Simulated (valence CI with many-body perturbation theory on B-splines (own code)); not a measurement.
## E1 line list for Ds²⁹⁺

Calculated by configuration interaction combined with many-body perturbation theory (CI+MBPT): three valence electrons over a frozen Dirac-Fock core [Xe] 4f14 5d10, radial functions for each j: 7 s, 7 p, 7 d, 7 f, 4 g, 2 h, with the one-electron correlation potential Σ1, the two-electron term Σ2, the three-electron term Σ3, Breit, model QED; selected CI, second order for the rest, scaled by the run's own slope (own B-spline code, finite nucleus).

The last digits are not significant, and no measured levels were compared; by estimate large intervals hold to a few tenths of a per cent, small ones and those within an open d or f shell to about a per cent. Excitations out of the core, of the other parity, are not computed and may begin above about 154 eV (a cautious bound); beyond it only levels of the ground parity were kept, without lifetimes. The start configuration was taken from a lighter ion of the sequence.

Lines 201 to 250 of 569 in falling wavelength, among levels below 1239600 cm⁻¹, chosen from the strongest by gf and those to the six lowest levels. Wavelengths and rates use the calculated energies. Electric multipoles are in the length gauge, E1 and E2 with the static RPA response of the core. Weak lines are less certain than strong ones. Lines between different terms over intervals too small for the method are left out, as are lines whose strength nearly cancels. The highest levels of a list are the least certain.

Levels are named by their leading jj configuration (3d3/2^4 stands for four electrons in 3d with j = 3/2), which in mixed levels can hold well under half, so a name can repeat and another be missing. Letters in brackets count levels of one name in rising energy.

```
λ vac (nm)                           Upper                        Lower   A (s⁻¹)  S (a.u.) with core polarisation  S without
     22.04   (5f5/2 5f7/2 6p1/2) J=7/2 [a]           (5f5/2^2 6s) J=7/2  1.94e+06                         8.19e-05   1.30e-04
     21.84   (5f5/2 5f7/2 6p1/2) J=5/2 [a]           (5f5/2^2 6s) J=7/2  8.46e+06                         2.61e-04   3.94e-04
     21.55   (5f5/2 5f7/2 6p1/2) J=9/2 [b]           (5f5/2^2 6s) J=7/2  6.22e+07                         3.07e-03   4.54e-03
     21.37          (5f7/2^2 6p1/2) J=13/2  (5f5/2 5f7/2 6s) J=11/2 [a]  2.42e+08                         1.63e-02   2.40e-02
     21.33   (5f5/2 5f7/2 6p1/2) J=7/2 [b]           (5f5/2^2 6s) J=7/2  2.60e+07                         9.96e-04   1.48e-03
     21.28      (5f7/2 6p1/2 6p3/2) J=11/2       (5f5/2 6s 6p3/2) J=9/2  2.49e+08                         1.42e-02   2.11e-02
     20.87          (5f5/2 6s 6p1/2) J=7/2    (5f5/2^2 5f7/2) J=9/2 [a]  1.97e+06                         7.08e-05   1.01e-04
     20.78      (5f5/2 6s 6p1/2) J=5/2 [a]              (5f5/2^3) J=5/2  1.63e+07                         4.32e-04   6.45e-04
     20.58   (5f5/2 5f7/2 6p1/2) J=5/2 [b]           (5f5/2^2 6s) J=7/2  1.15e+06                         2.96e-05   4.34e-05
     19.78          (5f5/2 6s 6p1/2) J=7/2              (5f5/2^3) J=5/2  1.33e+08                         4.07e-03   6.09e-03
     19.53          (5f5/2 6s 6p1/2) J=3/2              (5f5/2^3) J=5/2  1.21e+08                         1.78e-03   2.67e-03
     19.49      (5f5/2 6s 6p1/2) J=5/2 [b]              (5f5/2^3) J=5/2  1.80e+08                         3.95e-03   5.90e-03
     19.15      (5f7/2 6s 6p1/2) J=7/2 [a]    (5f5/2^2 5f7/2) J=9/2 [a]  1.47e+05                         4.08e-06   5.83e-06
     19.10           (5f7/2^2 6p1/2) J=7/2           (5f5/2^2 6s) J=7/2  1.75e+05                         4.81e-06   7.30e-06
     18.93          (5f5/2 6s 6p1/2) J=3/2              (5f5/2^3) J=3/2  3.78e+06                         5.05e-05   7.23e-05
     18.88      (5f5/2 6s 6p1/2) J=5/2 [b]              (5f5/2^3) J=3/2  1.84e+06                         3.66e-05   5.26e-05
     18.88           (5f7/2^2 6p1/2) J=9/2           (5f5/2^2 6s) J=7/2  2.03e+06                         6.74e-05   9.86e-05
     18.30          (5f7/2 6s 6p1/2) J=9/2    (5f5/2^2 5f7/2) J=9/2 [a]  3.62e+05                         1.09e-05   1.55e-05
     18.27          (5f5/2 6s 6p1/2) J=7/2              (5f5/2^3) J=9/2  2.88e+06                         6.93e-05   9.85e-05
     18.23      (5f7/2 6s 6p1/2) J=7/2 [a]              (5f5/2^3) J=5/2  1.67e+06                         4.00e-05   6.00e-05
     18.11      (5f7/2 6s 6p1/2) J=7/2 [b]    (5f5/2^2 5f7/2) J=9/2 [a]  2.93e+05                         6.86e-06   9.62e-06
     17.82          (5f7/2 6s 6p1/2) J=9/2   (5f5/2^2 5f7/2) J=11/2 [a]  7.33e+05                         2.05e-05   2.91e-05
     17.31          (5f7/2 6s 6p1/2) J=5/2              (5f5/2^3) J=5/2  3.97e+06                         6.10e-05   9.08e-05
     17.28      (5f7/2 6s 6p1/2) J=7/2 [b]              (5f5/2^3) J=5/2  1.95e+06                         3.98e-05   5.97e-05
     11.18       (5f5/2^2 6p3/2) J=3/2 [a]       (5f5/2 5f7/2 6s) J=1/2  2.20e+09                         6.07e-03   8.60e-03
     11.06   (5f5/2 5f7/2 6p3/2) J=5/2 [b]           (5f7/2^2 6s) J=3/2  1.81e+09                         7.25e-03   1.02e-02
     11.02   (5f5/2 5f7/2 6p3/2) J=9/2 [a]           (5f7/2^2 6s) J=7/2  1.31e+09                         8.64e-03   1.21e-02
     11.01   (5f5/2 5f7/2 6p3/2) J=9/2 [a]          (5f7/2^2 6s) J=11/2  1.56e+09                         1.03e-02   1.45e-02
     11.01      (5f5/2 6s 6p3/2) J=7/2 [a]           (5f7/2 6s^2) J=7/2  1.39e+09                         7.31e-03   1.04e-02
     11.00  (5f5/2 5f7/2 6p3/2) J=11/2 [a]          (5f7/2^2 6s) J=11/2  1.42e+09                         1.12e-02   1.56e-02
     10.97   (5f5/2 5f7/2 6p3/2) J=1/2 [a]           (5f7/2^2 6s) J=3/2  4.68e+09                         6.11e-03   8.64e-03
     10.97       (5f5/2^2 6p3/2) J=7/2 [a]   (5f5/2 5f7/2 6s) J=7/2 [b]  1.15e+09                         5.98e-03   8.36e-03
     10.92       (5f5/2^2 6p3/2) J=7/2 [a]   (5f5/2 5f7/2 6s) J=5/2 [a]  1.72e+09                         8.85e-03   1.24e-02
     10.92  (5f5/2 5f7/2 6p3/2) J=13/2 [a]          (5f7/2^2 6s) J=11/2  7.77e+08                         6.99e-03   9.55e-03
     10.91       (5f5/2^2 6p3/2) J=7/2 [a]   (5f5/2 5f7/2 6s) J=9/2 [b]  1.19e+09                         6.10e-03   8.60e-03
     10.88   (5f5/2 5f7/2 6p3/2) J=9/2 [a]           (5f7/2^2 6s) J=9/2  9.91e+08                         6.30e-03   8.89e-03
     10.88           (5f5/2^2 6p3/2) J=9/2   (5f5/2 5f7/2 6s) J=9/2 [b]  4.52e+09                         2.88e-02   4.05e-02
     10.87   (5f5/2 6p1/2 6p3/2) J=7/2 [a]   (5f7/2 6s 6p1/2) J=7/2 [b]  2.60e+09                         1.32e-02   1.87e-02
     10.85  (5f5/2 5f7/2 6p3/2) J=11/2 [b]          (5f7/2^2 6s) J=11/2  1.10e+09                         8.35e-03   1.20e-02
     10.79       (5f5/2^2 6p3/2) J=7/2 [a]   (5f5/2 5f7/2 6s) J=9/2 [a]  2.16e+09                         1.07e-02   1.52e-02
     10.79   (5f5/2 5f7/2 6p3/2) J=5/2 [b]           (5f7/2^2 6s) J=7/2  4.04e+09                         1.50e-02   2.12e-02
     10.79   (5f5/2 5f7/2 6p3/2) J=9/2 [c]           (5f7/2^2 6s) J=7/2  1.90e+09                         1.18e-02   1.63e-02
     10.78      (5f5/2 6s 6p3/2) J=5/2 [b]    (5f5/2 5f7/2^2) J=5/2 [c]  5.30e+09                         1.97e-02   2.78e-02
     10.77       (5f5/2^2 6p3/2) J=5/2 [b]   (5f5/2 5f7/2 6s) J=5/2 [b]  1.84e+09                         6.82e-03   9.64e-03
     10.71   (5f5/2 5f7/2 6p3/2) J=5/2 [c]           (5f7/2^2 6s) J=3/2  1.69e+09                         6.15e-03   8.57e-03
     10.67   (5f5/2 5f7/2 6p3/2) J=5/2 [d]           (5f7/2^2 6s) J=3/2  2.46e+09                         8.86e-03   1.25e-02
     10.66   (5f5/2 5f7/2 6p3/2) J=9/2 [c]           (5f7/2^2 6s) J=9/2  1.67e+09                         9.96e-03   1.41e-02
     10.66          (5f7/2 6s 6p3/2) J=9/2              (5f7/2^3) J=7/2  1.26e+09                         7.53e-03   1.05e-02
     10.66   (5f5/2 6p1/2 6p3/2) J=5/2 [b]       (5f7/2 6s 6p1/2) J=5/2  1.88e+09                         6.76e-03   9.57e-03
     10.65      (5f5/2 6s 6p3/2) J=7/2 [b]    (5f5/2 5f7/2^2) J=5/2 [c]  5.14e+09                         2.45e-02   3.43e-02
```

Time and hardware: the run behind this took 95 s on one thread of Intel Xeon at 2.3 GHz. The host was shared with other jobs.
